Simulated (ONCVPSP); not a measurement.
**neptunium ONCV: all-electron and pseudo phase curves**

ONCVPSP 4.0.1 input, shortened (lines: element, Z, core and valence counts, functional; n l f; lmax; l rc ep ncon nbas qcut; lloc lpopt rc5 dvloc0; l nproj debl; icmod fcfact rcfact), PBE, scalar-relativistic:

```
  Np 93.00   13    4        4      upf
    1    0    2.00
    2    0    2.00
    2    1    6.00
    3    0    2.00
    3    1    6.00
    3    2   10.00
    4    0    2.00
    4    1    6.00
    4    2   10.00
    4    3   14.00
    5    0    2.00
    5    1    6.00
    5    2   10.00
    5    3    5.00
    6    0    2.00
    6    1    6.00
    7    0    2.00
    3
    0    2.05    0.00    4    7    5.90
    1    1.95    0.00    4    8    5.10
    2    2.00    0.36    4    9    5.40
    3    1.75    0.00    4    9   11.20
    4    5    1.20    0.00
    0    2    3.90
    1    2    2.90
    2    2    4.65
    3    1    0.60
    1    0.35    0.00
```

In the d channel the program set the typed energies aside and used 0.050, 4.700 Ha.

The phase is arctan(r·R′/R) of the radial function R(r), unwrapped; energies in Ha, scanned from -3 to 5 Ha. A pole is an energy at which the radial function vanishes at the test radius. The pseudo phase is shifted by a multiple of π to meet the all-electron one at the reference energy, and phase errors are pseudo minus all-electron; the curves can meet again beyond the range given. Levels narrower than the energy grid can be missing from the lists of poles.

Question: For each channel, where are the poles, and over which energies does the pseudopotential scatter like the atom?

Answer:

| channel | radius (bohr) | reference energy (Ha) | poles, all-electron | poles, pseudo | unbroken range about the reference energy with phases within 0.05 rad | phase error 1 Ha above the reference energy (rad) |
| --- | --- | --- | --- | --- | --- | --- |
| s | 2.08 | -0.14 | -1.22 | -1.22 | the whole range | -0.001 |
| p | 1.97 | -0.80 | 0.64 | 0.50, 0.66 | below 0.5 | -0.001 |
| d | 2.03 | 0.05 | 2.54 | 2.48 | below 4.9 | -0.004 |
| f | 1.77 | -0.05 | 0.65 | 0.66 | below 2.2 | +0.005 |

Note: ghosts flagged at negative energy: s at -247.9 eV; GHOST(+) flagged for p at 14.4 eV, d at 136.2 eV. A true bound ghost makes a file unfit for plane-wave use.

Phases in the d channel:

```
E (Ha)  all-electron  pseudo
 -2.98         1.319   1.295
 -2.54         1.278   1.262
 -2.10         1.228   1.214
 -1.66         1.154   1.143
 -1.22         1.033   1.022
 -0.78         0.793   0.784
 -0.34         0.236   0.231
  0.10        -0.617  -0.617
  0.54        -1.096  -1.098
  0.98        -1.307  -1.311
  1.42        -1.420  -1.425
  1.86        -1.493  -1.498
  2.30        -1.546  -1.552
  2.74        -1.591  -1.597
  3.18        -1.633  -1.639
  3.62        -1.678  -1.683
  4.06        -1.732  -1.736
  4.50        -1.810  -1.812
  4.94        -1.947  -1.979
```

The phases are scanned on a grid, which can step over a narrow ghost, so a range of agreement may be shorter than given.

Time and hardware: the ONCVPSP run behind this needed 5.8 s of wall time on one thread (processor not recorded).
